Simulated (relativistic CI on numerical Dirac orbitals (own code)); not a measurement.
**Energy levels of Es⁷³⁺**

These numbers are calculated, not measured: Dirac-Coulomb-Breit CI, separate exchange-only KLI orbitals for each configuration, model QED (radiative potential, 1s self-energy scaled to tabulated hydrogen-like ionisation energies), unscaled Slater integrals (own radial code, finite nucleus).

Configurations in the expansion (outside the closed core [Ne]): 3s2.3p6.3d8, 3s2.3p5.3d9, 3s2.3p4.3d10, 3s.3p6.3d9, 3p6.3d10, 3s.3p5.3d10, 3s2.3p6.3d7.4s, 3s2.3p6.3d7.4p, 3s2.3p4.3d9.4s, 3s2.3p6.3d7.4d, 3s2.3p5.3d8.4s, 3s2.3p6.3d7.4f, 3s2.3p4.3d9.4p, 3s2.3p4.3d9.4d, 3s2.3p5.3d8.4p, 3s2.3p6.3d6.4s2. Levels of other configurations are missing.

The lowest level is 3s2.3p6.3d8 3F_4, with 83 % of that term; Hund's rules for 3s2.3p6.3d8 give 3F with J = 4, in agreement.

```
No.  Configuration  Term  J  E (10³ cm⁻¹)    %                 jj configuration (%)
  1    3s2.3p6.3d8    3F  4           0.0   83                        3d5/2^4 (100)
  2    3s2.3p6.3d8    1D  2         110.6   48                        3d5/2^4 (100)
  3    3s2.3p6.3d8    1S  0         362.7   56                        3d5/2^4 (100)
  4    3s2.3p6.3d8    3F  3        2154.9  100                3d3/2^3 3d5/2^5 (100)
  5    3s2.3p6.3d8    3P  2        2270.6   51                3d3/2^3 3d5/2^5 (100)
  6    3s2.3p6.3d8    1G  4        2317.6   83                3d3/2^3 3d5/2^5 (100)
  7    3s2.3p6.3d8    3P  1        2340.8  100                3d3/2^3 3d5/2^5 (100)
  8    3s2.3p6.3d8    3F  2        4394.1   65                3d3/2^2 3d5/2^6 (100)
  9    3s2.3p6.3d8    3P  0        4687.3   56                3d3/2^2 3d5/2^6 (100)
 10    3s2.3p5.3d9   3F°  4        6512.8  100                3p3/2^3 3d5/2^5 (100)
 11    3s2.3p5.3d9   1D°  2        6633.2   49                3p3/2^3 3d5/2^5 (100)
 12    3s2.3p5.3d9   3D°  3        6822.3   74                 3p3/2^3 3d5/2^5 (99)
 13    3s2.3p5.3d9   1P°  1        6955.4   57                3p3/2^3 3d5/2^5 (100)
 14    3s2.3p5.3d9   3D°  2        8843.2   54        3p3/2^3 3d3/2^3 3d5/2^6 (100)
 15    3s2.3p5.3d9   3P°  0        8943.7  100        3p3/2^3 3d3/2^3 3d5/2^6 (100)
 16    3s2.3p5.3d9   3F°  3        8951.0   55         3p3/2^3 3d3/2^3 3d5/2^6 (99)
 17    3s2.3p5.3d9   3P°  1        8952.2   50        3p3/2^3 3d3/2^3 3d5/2^6 (100)
 18   3s2.3p4.3d10    3P  2       13416.6   67                        3p3/2^2 (100)
 19   3s2.3p4.3d10    1S  0       13667.6   66                        3p3/2^2 (100)
 20    3s2.3p5.3d9   3P°  2       17881.8   48          3p1/2 3p3/2^4 3d5/2^5 (100)
 21    3s2.3p5.3d9   3F°  3       17951.6   42          3p1/2 3p3/2^4 3d5/2^5 (100)
 22    3s2.3p5.3d9   3F°  2       19846.8   74  3p1/2 3p3/2^4 3d3/2^3 3d5/2^6 (100)
 23    3s2.3p5.3d9   3D°  1       20251.9   49  3p1/2 3p3/2^4 3d3/2^3 3d5/2^6 (100)
 24     3s.3p6.3d9    3D  3       20946.5  100                     3s 3d5/2^5 (100)
 25     3s.3p6.3d9    1D  2       21090.8   54                      3s 3d5/2^5 (99)
 26     3s.3p6.3d9    3D  1       23142.3  100             3s 3d3/2^3 3d5/2^6 (100)
 27     3s.3p6.3d9    3D  2       23202.5   54              3s 3d3/2^3 3d5/2^6 (97)
 28   3s2.3p4.3d10    3P  1       24539.2  100                  3p1/2 3p3/2^3 (100)
 29   3s2.3p4.3d10    1D  2       24705.9   65                   3p1/2 3p3/2^3 (96)
 30     3d7(4F).4s    5F  5       26483.5   53                     3d5/2^3 4s (100)
```

Energies count from the lowest computed level; ° marks odd parity. Percentages are summed over parent terms; the parents shown are those of the largest component, closed shells are left out there. Filled j subshells are mostly left out of the jj labels.

The mean weight of the leading LS term, summed over parents, in these 30 levels is 68 %, and that of the leading jj configuration (from the same eigenvectors) 100 %, so jj coupling describes them better and the LS labels are nominal.

At this charge energies of transitions that change n are usually good to better than 1 %, and those within a shell (Δn = 0) to a few per cent.

LS names give the leading component of a level, which can be under half, so a name can repeat, a term be missing and a line seem to break the LS rules.

Cost: the calculation behind this took 1.6 s of wall time on one thread (processor not recorded).
